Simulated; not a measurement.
The numbers below are computed, except where a source is named.
Excited configurations of Po+: one electron is placed in a higher orbital outside [Hg] 6p2. The ground configuration is [Hg] 6p3. Level of theory: Dirac Kohn-Sham, PBEsol, spin-unpolarised, spherical densities, point nucleus; open shells are shared between the two j in proportion to 2j + 1 (a radial shooting solver on a logarithmic mesh with Libxc functionals). Excitation = E - E(ground); binding = E(ion) - E, where the ion is the core of charge +2; n* = 2/sqrt(2 binding) in atomic units, and the quantum defect is n - n*.

outer orbital  excitation (eV)  binding (eV)     n*  quantum defect
5f                      13.534         3.719  3.825           1.175
6d                      10.253         7.000  2.788           3.212
6f                      14.613         2.640  4.541           1.459
7s                       8.662         8.591  2.517           4.483
7p                      10.989         6.264  2.948           4.052
7d                      13.377         3.876  3.747           3.253
7f                      15.372         1.881  5.379           1.621

The Delta-SCF ionisation energy is 17.253 eV (NIST Atomic Spectra Database: 19 eV, semi-empirical). Self-interaction in the functional shifts the binding energies and quantum defects, so they are the method's values and not measured ones. Spin polarisation and multiplet splitting are left out, so open shells lie too high by an amount that depends on their filling. Sharing an open shell by 2j + 1 raises it above the true ground level by a part of the spin-orbit splitting, which enters the differences from NIST.

Beside tabulated values, note that spin-unpolarised runs miss the spin-polarisation part of the exchange energy of open shells.

Timing: 9 timed runs behind this took 0.26 to 0.39 s of wall time each (median 0.3 s), on one thread (processor not recorded).
